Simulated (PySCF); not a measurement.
## Electronic absorption of C4H10AsBFN

C₄H₁₀AsBFN.
InChI=1S/C4H10AsBFN/c5-6-8-2-1-4(7)3-8/h4,6H,1-3,5H2/t4-/m1/s1

Computed with TDDFT PBE0/def2-SVPD, vertical, gas phase, core orbitals frozen in the response in PySCF 2.14.0, density-fitted response routines. One conformer (not necessarily the lowest) at the PBE0-D3(BJ)/def2-SVP geometry, without solvent, vibrations or thermal averaging. The PBE0/def2-SVPD calculation is non-relativistic and has no spin–orbit coupling, an omission that weighs most on arsenic.

Q: List the vertical singlet excitations with oscillator strengths and describe the spectrum.

A: 

| state | E (eV) | E (hartree) | f | \|μ\| (D) | main configurations (H = HOMO, L = LUMO) |
| --- | --- | --- | --- | --- | --- |
| S1 | 5.45 | 0.2003 | 0.093 | 2.12 | H→L (92%) |
| S2 | 6.10 | 0.2243 | 0.056 | 1.56 | H→L+1 (90%) |
| S3 | 6.25 | 0.2296 | 0.051 | 1.46 | H→L+2 (89%) |
| S4 | 6.37 | 0.2342 | 0.175 | 2.69 | H-1→L (87%) |
| S5 | 6.78 | 0.2490 | 0.053 | 1.43 | H-1→L+1 (57%), H→L+3 (35%) |
| S6 | 6.95 | 0.2555 | 0.031 | 1.09 | H-1→L+1 (35%), H→L+3 (32%), H-2→L (16%) |

The lowest singlet comes at 227 nm (526 kJ/mol) in the ultraviolet; it is of moderate strength; its leading configuration is HOMO→LUMO (92%). The strongest level in the table is S4 at 6.37 eV (195 nm, f = 0.175). Löwdin shares by element: HOMO arsenic 56%, boron 13%, nitrogen 11%, hydrogen 6% or more; LUMO boron 36%, arsenic 18%, nitrogen 18%, hydrogen 9% or more (atoms not listed hold the other 19%). The listed states span 1.50 eV, and the widest gap between neighbours is 0.65 eV (S1 to S2). Of the 6 states listed, 6 reach f = 0.01 and none stays under 0.0005. The oscillator strengths of these states sum to 0.459; summed over the whole spectrum of an exact calculation they would give the number of electrons, 88 (Thomas–Reiche–Kuhn). The window holds the lowest 6 singlets.

The run took about 1.8 min of CPU time (one thread, shared machine).
